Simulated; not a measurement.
C₅H₈O₂ (`C=CC(=O)OCC`). The species carries charge 0 and has multiplicity 1. The structure was optimised at the PBE0-D4/def2-TZVP level. It is one conformer, not always the lowest.

```xyz
15

C     1.625   -2.675   -0.868
C     1.303   -1.389   -0.834
C     0.183   -0.916    0.008
O    -0.509   -1.609    0.708
O     0.032    0.410   -0.108
C    -1.027    0.983    0.667
C    -1.026    2.467    0.420
H     1.066   -3.390   -0.275
H     2.441   -3.039   -1.479
H     1.835   -0.641   -1.410
H    -1.970    0.518    0.370
H    -0.863    0.742    1.720
H    -1.187    2.688   -0.637
H    -0.078    2.914    0.724
H    -1.826    2.937    0.995
```

**Question.** What is the dipole moment at ωB97M-V/def2-TZVPP? (Best estimate.)

**Answer.** Computed: 1.72 D, with components (0.75, 1.29, -0.85) D in this frame, pointing from negative to positive charge.

**Question.** And with PBE, r2SCAN, B3LYP? (Best estimate.)

**Answer.** The program gave: PBE 1.74 D, r2SCAN 1.76 D, B3LYP 1.74 D.

**Question.** Give the Mulliken charges with ωB97M-V, B3LYP, r2SCAN in def2-TZVPP. (Estimate.)

**Answer.** The program gave:
| atom | ωB97M-V | B3LYP | r2SCAN |
| --- | --- | --- | --- |
| C1 | -0.16 | -0.17 | -0.11 |
| C2 | -0.19 | -0.19 | -0.20 |
| C3 | 0.38 | 0.35 | 0.40 |
| O4 | -0.35 | -0.33 | -0.36 |
| O5 | -0.26 | -0.27 | -0.25 |
| C6 | -0.04 | 0.03 | 0.12 |
| C7 | -0.29 | -0.23 | -0.12 |
| H8 | 0.12 | 0.13 | 0.10 |
| H9 | 0.12 | 0.12 | 0.09 |
| H10 | 0.12 | 0.12 | 0.09 |
| H11 | 0.12 | 0.09 | 0.05 |
| H12 | 0.12 | 0.09 | 0.05 |
| H13 | 0.10 | 0.08 | 0.05 |
| H14 | 0.10 | 0.08 | 0.05 |
| H15 | 0.10 | 0.08 | 0.04 |

B3LYP here is the variant with VWN-RPA as its local correlation; programs differ in this.

Wall-clock times of runs on this molecule (15 atoms): PBE0-D4/def2-TZVPP single point, 1.8 s; wB97M-V/def2-TZVPP single point, 6.5 s; PBE0-D4/def2-TZVP relaxation, 17 s. They ran on one NVIDIA H100 GPU, with 2 threads of AMD EPYC 7R13. The hosts and some GPUs were shared with other jobs. The program was a development build.
